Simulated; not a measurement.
One change: `OB1CN1` becomes `CB1CN1`.

PBE0-D4/def2-TZVP geometries, multiplicity 1. Each molecule was computed in one conformer, which needn't be the lowest.

```csv
property,`OB1CN1`
LUMO energy (PBE0/def2-TZVPP) / eV,0.71
HOMO–LUMO gap (ωB97M-V/def2-TZVPP) / eV,11.53
HOMO energy (ωB97M-V/def2-TZVPP) / eV,-9.51
size of the dipole moment (ωB97M-V/def2-TZVPP) / D,1.17
"ideal-gas entropy at 298 K and 1 bar (rigid rotor, harmonic PBE0-D4/def2-TZVP) / J/(mol·K)",279
LUMO energy (ωB97M-V/def2-TZVPP) / eV,2.01
```

(1) Give the same properties after the change, and the shifts. (An estimate is asked.)

Results:

(1) The calculation gave: 
| property | `CB1CN1` | shift |
| --- | --- | --- |
| LUMO energy (PBE0/def2-TZVPP) / eV | 0.95 | 0.24 |
| HOMO–LUMO gap (ωB97M-V/def2-TZVPP) / eV | 11.92 | 0.39 |
| HOMO energy (ωB97M-V/def2-TZVPP) / eV | -9.73 | -0.22 |
| size of the dipole moment (ωB97M-V/def2-TZVPP) / D | 0.80 | -0.37 |
| ideal-gas entropy at 298 K and 1 bar (rigid rotor, harmonic PBE0-D4/def2-TZVP) / J/(mol·K) | 299 | 20 |
| LUMO energy (ωB97M-V/def2-TZVPP) / eV | 2.18 | 0.17 |

With PBE0 the HOMO falls by 0.21 eV and the LUMO rises by 0.24 eV, so the gap widens by about 0.45 eV. PBE moves the HOMO by -0.26 eV and ωB97M-V by -0.22 eV. The zero-point energy changes by 56.6 kJ/mol with +6 modes. Dipoles are sizes alone; their direction can turn.

Positive LUMOs are unbound, so they and the gaps depend on the basis.

Wall times of runs on species here (8 to 10 atoms): PBE0-D4/def2-TZVPP single point (2 runs), 2.1 to 2.8 s each; B97M-V/def2-TZVPP single point (2 runs), 7.5 to 11 s each; wB97M-V/def2-TZVPP single point (2 runs), 8.5 to 12 s each; PBE0-D4/def2-TZVP relaxation (2 runs), 21 to 64 s each; PBE0-D4/def2-TZVP vibrational analysis (2 runs), 75 s to 2 min each. They ran on 2 threads of Arm Neoverse V1. The hosts were shared, and the program was a development build.
